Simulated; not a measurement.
Results of a calculation; reference values are marked as such.
Species: the protactinium ion Pa47+. Configuration: [Kr] 4d8 (the NIST ground configuration).

Level of theory: scalar-relativistic Kohn-Sham, LB94 model potential, spin-polarised, spherical densities, finite nucleus; open shells are filled with parallel spins first (spin-orbit coupling, left out, can overturn this in heavy ions); Fermi nuclear charge, rms radius 5.6995 fm (a radial shooting solver on a logarithmic mesh with Libxc functionals).

Energy parts (hartree):
part                   energy
kinetic            30356.8890
electron-nucleus  -61262.4688
Hartree             5567.3659
(The LB94 potential has no energy functional, so no total or exchange-correlation energy is given.)

Orbitals (lengths in bohr, moments of r in powers of bohr; r(max) is where P^2 peaks; r(90%) holds 90 % of the orbital's charge):
| orbital | occ. | eigenvalue (hartree) | r(90%) | <r^4> | r(max) | <r^2> |
|---|---|---|---|---|---|---|
| 1s down | 1 | -4243.987 | 0.0256 | 2.065e-07 | 0.008283 | 0.0002694 |
| 1s up | 1 | -4243.983 | 0.0256 | 2.065e-07 | 0.008283 | 0.0002694 |
| 2s up | 1 | -858.3893 | 0.0908 | 0.00002839 | 0.04908 | 0.004027 |
| 2s down | 1 | -858.3584 | 0.0908 | 0.00002838 | 0.04908 | 0.004027 |
| 2p up | 3 | -730.1442 | 0.0884 | 0.00002552 | 0.04180 | 0.003577 |
| 2p down | 3 | -730.1210 | 0.0883 | 0.00002551 | 0.04180 | 0.003577 |
| 3s up | 1 | -276.8069 | 0.218 | 0.0009658 | 0.1385 | 0.02540 |
| 3s down | 1 | -276.7773 | 0.218 | 0.0009662 | 0.1385 | 0.02541 |
| 3p up | 3 | -240.9116 | 0.227 | 0.001123 | 0.1407 | 0.02692 |
| 3p down | 3 | -240.8846 | 0.227 | 0.001123 | 0.1408 | 0.02693 |
| 3d up | 5 | -209.6540 | 0.213 | 0.0008496 | 0.1149 | 0.02227 |
| 3d down | 5 | -209.5923 | 0.213 | 0.0008502 | 0.1149 | 0.02228 |
| 4s up | 1 | -122.3462 | 0.433 | 0.01535 | 0.2980 | 0.1049 |
| 4s down | 1 | -122.2043 | 0.433 | 0.01534 | 0.2978 | 0.1048 |
| 4p up | 3 | -109.5379 | 0.459 | 0.01921 | 0.3137 | 0.1167 |
| 4p down | 3 | -109.3872 | 0.459 | 0.01921 | 0.3136 | 0.1166 |
| 4d up | 5 | -97.27101 | 0.468 | 0.02028 | 0.3095 | 0.1177 |
| 4d down | 3 | -97.13022 | 0.468 | 0.02027 | 0.3093 | 0.1177 |

The highest occupied level is 4d down at -2643.0 eV. The spin density at the nucleus is -32.24 e/bohr^3 (1s 5.46, 2s -59.24, 3s 83.73, 4s -62.19). Spin moment in Bohr magnetons: 2. The electron density at the nucleus is 6.303e+06 e/bohr^3 (large components only).

The calculation behind this took 0.19 s on one thread (processor not recorded).
